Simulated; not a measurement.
Geometry (Å), basis 6-31G*:
```xyz
10

C      1.33458     0.02352    -0.00499
N      0.74069    -1.17531    -0.03421
C     -0.56596    -1.17762    -0.02877
N     -1.26637    -0.02232     0.00474
C     -0.60688     1.15695     0.03316
N      0.69905     1.20069     0.02882
H      2.41830     0.04262    -0.00905
H     -1.12290    -2.10752    -0.05102
H     -2.28337    -0.04024     0.00854
H     -1.19605     2.06665     0.05970
```

Output of a run of the program:

```
Functional definition: PBE0
integrals: 0.05 GiB planned
1245 factors; their error is unknown
0.18 GiB of the device are held for the grids
0.44 GiB of device memory are held for the factors and their scratch space
mean field: 0.31 GiB planned
mean field evaluation 1: about -7621.1617 eV, gradient 6.3e1 eV
mean field evaluation 2: about -7617.8052 eV, gradient 7.5e1 eV
mean field evaluation 4: about -7629.5046 eV, gradient 5.0e0 eV
mean field evaluation 8: about -7629.5545 eV, gradient 2.7e-1 eV
mean field evaluation 16: about -7629.5167 eV, gradient 1.3e-4 eV
mean field -7629.51674210 eV, -280.3795688001 hartree, gradient 1.3e-5 eV, S^2 0.000000; 0 other end points of the search recorded, 0 dependent functions left out
reference -7629.51675917 eV, -280.3795694271 hartree; 21, 21 occupied and 77, 77 virtual orbitals, 1245 factors
Total energy: -7629.51675917 eV, -280.3795694271 hartree
```

Write an input that produces this run.

This is not unique; one that fits is 
Input:
```yaml
crystal:
  periodic: [false, false, false]
  atoms:
    - {symbol: C, position_ang: [1.33458049, 0.02352203, -0.00499366]}
    - {symbol: N, position_ang: [0.74068822, -1.17531100, -0.03420576]}
    - {symbol: C, position_ang: [-0.56596082, -1.17761905, -0.02876849]}
    - {symbol: N, position_ang: [-1.26636945, -0.02231981, 0.00473843]}
    - {symbol: C, position_ang: [-0.60687594, 1.15694776, 0.03315694]}
    - {symbol: N, position_ang: [0.69904700, 1.20068638, 0.02881864]}
    - {symbol: H, position_ang: [2.41830064, 0.04262264, -0.00904866]}
    - {symbol: H, position_ang: [-1.12289691, -2.10751911, -0.05102236]}
    - {symbol: H, position_ang: [-2.28337398, -0.04024455, 0.00854380]}
    - {symbol: H, position_ang: [-1.19605246, 2.06664754, 0.05969928]}
basis:
  gaussian:
    orbitals: 6-31G*
hamiltonian:
  xc: {name: PBE0}
total_charge: 1
```
